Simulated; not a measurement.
Reaction (isomerisation): `B[SiH](C)[SiH3]` → `C[SiH2]B[SiH3]`

Calculated with an electronic-structure code (gas phase, PBE0-D4/def2-TZVP geometries, no zero-point term in ΔE). CBS: MP2 limit from def2 TZ/QZ plus the TZ coupled-cluster correction, frozen cores. Functionals use def2-TZVPP. B3LYP here is the variant with VWN-RPA as its local correlation; programs differ in this. Each species was taken in one conformer, which may not be the lowest.

| level | ΔE (kJ/mol) | difference from CCSD(T)/CBS |
| --- | --- | --- |
| PBE-D4 | 21.2 | 4.6 |
| r2SCAN-D4 | 19.4 | 2.8 |
| PBE0-D4 | 20.2 | 3.6 |
| B3LYP-D4 | 17.6 | 1.0 |
| ωB97X-V | 15.8 | -0.8 |
| ωB97M-V | 15.7 | -0.9 |
| B2PLYP | 17.2 | 0.6 |
| PBE | 20.5 | 3.9 |
| r2SCAN | 19.3 | 2.7 |
| PBE0 | 19.5 | 2.9 |
| B3LYP | 16.5 | -0.1 |
| HF/def2-TZVPP | 11.3 | -5.3 |
| MP2/def2-TZVPP | 18.9 | 2.3 |
| SCS-MP2/def2-TZVPP | 16.5 | -0.1 |
| CCSD/def2-TZVPP | 15.0 | -1.6 |
| CCSD(T)/def2-TZVPP | 16.5 | -0.1 |
| HF/def2-QZVPP | 11.2 | -5.4 |
| MP2/def2-QZVPP | 18.9 | 2.3 |
| SCS-MP2/def2-QZVPP | 16.4 | -0.2 |
| HF/CBS(def2) | 11.2 | -5.4 |
| MP2/CBS(def2) | 18.9 | 2.3 |
| CCSD/CBS(def2) | 15.1 | -1.5 |
| CCSD(T)/CBS | 16.6 | 0 |

Largest T1 diagnostic among the species: 0.013.

In def2-TZVPP, CCSD(T) changes the Hartree–Fock value by +5.2 kJ/mol (the triples alone add +1.5 kJ/mol) and MP2 changes it by +7.6 kJ/mol.

CCSD(T)/CBS has its own doubt, a few kJ/mol and more with outer-core shells, so smaller differences from it don't rank the levels.

Wall times of runs on species here (13 atoms): PBE-D4/def2-TZVPP single point (2 runs), 2.7 to 4.4 s each; B3LYP-D4/def2-TZVPP single point (2 runs), 5.5 to 8.5 s each; B97M-V/def2-TZVPP single point, 11 s; wB97M-V/def2-TZVPP single point (2 runs), 13 to 20 s each; PBE0-D4/def2-TZVP relaxation (2 runs), 26 s to 2.1 min each; PBE0-D4/def2-TZVP vibrational analysis, 2.6 min. They ran on 4 threads of Arm Neoverse N1 or Arm Neoverse V1. The hosts were shared, and the program was a development build.
